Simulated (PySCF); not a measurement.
Isomers of C8H7NS, from PBE0-D3(BJ)/def2-SVP geometry optimisation, gas phase (PySCF 2.14.0). One conformer each, no zero-point energy, no frequencies.

Question: Which isomer lies lowest at this level?
A. `[CH2:1]=[CH:2][c:3]1[cH:4][s:5][c:6]2[cH:7][cH:8][nH:9][c:10]12` with C1–C2–C3–C4 180°: A = 1676, B = 1223, C = 707.2 MHz, dipole 2.05 D
B. `[SH:1][c:2]1[cH:3][cH:4][cH:5][c:6]2[cH:7][cH:8][nH:9][c:10]12` with H–S1–C2–C3 0°: A = 1782, B = 1167, C = 704.9 MHz, dipole 1.21 D
C. `[CH3:1][S:2][c:3]1[cH:4][cH:5][c:6]([C:7]#[N:8])[cH:9][cH:10]1` with C1–S2–C3–C4 0° (4-(methylthio)benzonitrile): A = 4090, B = 559.6, C = 493.9 MHz, dipole 5.32 D

Answer: B. That is `Sc1cccc2cc[nH]c12`, 22.4 kcal/mol below the next.

```
            SMILES                                                    mapped SMILES      E (Eh)  relative (kcal/mol)  relative (kJ/mol)  dipole (D)
 Sc1cccc2cc[nH]c12   [SH:1][c:2]1[cH:3][cH:4][cH:5][c:6]2[cH:7][cH:8][nH:9][c:10]12  -761.08901                  0.0                0.0        1.21
   CSc1ccc(C#N)cc1   [CH3:1][S:2][c:3]1[cH:4][cH:5][c:6]([C:7]#[N:8])[cH:9][cH:10]1  -761.05339                 22.4               93.5        5.32
C=Cc1csc2cc[nH]c12  [CH2:1]=[CH:2][c:3]1[cH:4][s:5][c:6]2[cH:7][cH:8][nH:9][c:10]12  -761.04556                 27.3              114.1        2.05
```

As drawn, the lowest has an S–H bond, which the highest lacks; the highest has a C=C bond outside aromatic rings, which the lowest lacks.

Timing: 3 timed runs behind this (PBE0-D3(BJ)/def2-SVP geometry optimisation; inputs of 17 atoms) needed 2 to 4.9 min of wall time each, on one thread (processor not recorded).
